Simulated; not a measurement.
Reactions of `[F][InH][Cl]`.

Computed with an electronic-structure code on PBE0-D4/def2-TZVP structures; ΔE is electronic, products minus reactants. CCSD(T)/CBS adds triple-zeta CCSD(T) − MP2 to the extrapolated MP2 energy (def2 sets, frozen cores). This one scheme is used for every species. DFT in def2-TZVPP. Elements past krypton have def2 core potentials. For I, In, Sn outer-core shells are correlated without core-valence functions, which leaves a few kJ/mol of doubt a bond. Each species was taken in one conformer, which may not be the lowest.

| reaction | PBE-D4 (kcal/mol) | CCSD(T)/CBS(def2) (kcal/mol) |
| --- | --- | --- |
| `[F][InH][Cl]` + H₂S → `[F][InH][SH]` + HCl | 4.0 | 5.0 |
| `[F][InH][Cl]` + HCl → `[Cl][InH][Cl]` + H–F | -12.1 | -13.9 |
| `[F][InH][Cl]` + H–F → `[F][InH][F]` + HCl | 12.4 | 14.0 |
| `[F][InH][Cl]` + `[AlH3]` → `[AlH2][InH][Cl]` + H–F | -0.7 | 0.7 |
| `[F][InH][Cl]` + H₂ → `[Cl][InH2]` + H–F | 10.4 | 9.9 |
| `[F][InH][Cl]` + H₂O → `[OH][InH][F]` + HCl | 20.5 | 21.2 |
| `[F][InH][Cl]` + `N#CO` → `N#C[O][InH][F]` + HCl | 12.0 | 11.7 |
| `[F][InH][Cl]` + `[Cl][Sn]([Cl])([Cl])[I]` → `[Cl][InH][I]` + `[F][Sn]([Cl])([Cl])[Cl]` | -4.0 | -4.9 |
| `[F][InH][Cl]` + `CCNC` → `CC[N](C)[InH][Cl]` + H–F | 11.7 | 8.7 |

Largest T1 diagnostic: 0.017, for `N#C[O][InH][F]`.

Wall-clock times of runs on species here: PBE0-D4/def2-TZVP vibrational analysis (18 runs), 0.15 s to 2.2 min each. They ran on 2 to 4 threads of various AMD EPYC, Arm Neoverse and Intel Xeon processors (where recorded). Some shared hosts; development build.
